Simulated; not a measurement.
Harmonic frequencies (cm⁻¹) at PBE0-D4/def2-TZVP from the program: 175, 311, 331, 396, 758, 831, 840, 889, 963, 1006, 2353, 3927.

Each molecule was computed in one conformer, which needn't be the lowest.

Which molecule is it?
A. `O[SiH](F)F`
B. `N[SiH](F)Br`
C. `C[Si](F)(Cl)Br`
D. `O[Si](O)(Cl)Cl`

A.

Wall times of runs on species here: PBE0-D4/def2-TZVP vibrational analysis (4 runs), 49 s to 2.5 min each. They ran on 2 to 4 threads of AMD EPYC 7R13 or Arm Neoverse V2 (where recorded). Some shared hosts; development build.
